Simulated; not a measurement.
Reactions of C3H7BS, SMILES `CB(C)C=S`.

Calculated with an electronic-structure code (gas phase, PBE0-D4/def2-TZVP geometries, no zero-point term in ΔE). CCSD(T)/CBS adds triple-zeta CCSD(T) − MP2 to the extrapolated MP2 energy (def2 sets, frozen cores). This one scheme is used for every species. Functionals use def2-TZVPP. def2 core potentials past Kr. For Br, Ga, Sn, Zr outer-core shells are correlated without core-valence functions, which leaves a few kJ/mol of doubt a bond. Scalar relativity is left out up to krypton. One conformer a species, not always the lowest.

| reaction | CCSD(T)/CBS(def2) (kcal/mol) |
| --- | --- |
| `CB(C)C=S` + H₂S → `S=CS` + `CBC` | ? |
| `CB(C)C=S` + `[F][SnH]([SH])[Cl]` → `C[S][SnH]([F])[Cl]` + `CBC=S` | 14.1 |
| `CB(C)C=S` + `CC#CO` → `CC#COC=S` + `CBC` | 13.6 |
| `CB(C)C=S` + `[CH3][Ga]([NH2])[OH]` → `C[O][Ga]([CH3])[NH2]` + `CBC=S` | 26.7 |
| `CB(C)C=S` + `[OH][Zr]([F])([F])[Br]` → `C[O][Zr]([F])([F])[Br]` + `CBC=S` | ? |
| `CB(C)C=S` + `C[SiH3]` → `C[SiH2]B(C)C` + `C=S` | 11.4 |
| `CB(C)C=S` + CH₃OH → `CB(C)CO` + `C=S` | 4.9 |
| `CB(C)C=S` + `CCC(C)C(C)C` → `CC[C@@H](C)[C@H](C)CC` + `CBC=S` | 12.3 |
| `CB(C)C=S` + CH₃NH₂ → `CNB(C)C` + `C=S` | -27.6 |
| `CB(C)C=S` + `C=C=N` → `C=C=NB(C)C` + `C=S` | ? |

Fill in the missing values. (An estimate is asked.)

The calculation gave: `CB(C)C=S` + H₂S → `S=CS` + `CBC`: +7.5 kcal/mol; `CB(C)C=S` + `[OH][Zr]([F])([F])[Br]` → `C[O][Zr]([F])([F])[Br]` + `CBC=S`: +22.2 kcal/mol; `CB(C)C=S` + `C=C=N` → `C=C=NB(C)C` + `C=S`: -22.2 kcal/mol.

Largest T1 diagnostic: 0.019, for `CBC=S`.

Wall-clock times of runs on species here (3 to 26 atoms): PBE0-D4/def2-TZVPP single point (24 runs), 0.25 to 12 s each on 2 to 6 threads, plus one NVIDIA H100 GPU for 3 of the runs; PBE0-D4/def2-TZVP vibrational analysis (17 runs), 2.9 s to 3.6 min each on 2 to 4 threads, plus one NVIDIA H100 GPU for 2 of the runs. They ran on various AMD EPYC, Arm Neoverse and Intel Xeon processors (where recorded). Some hosts and some GPUs were shared, and the program was a development build.
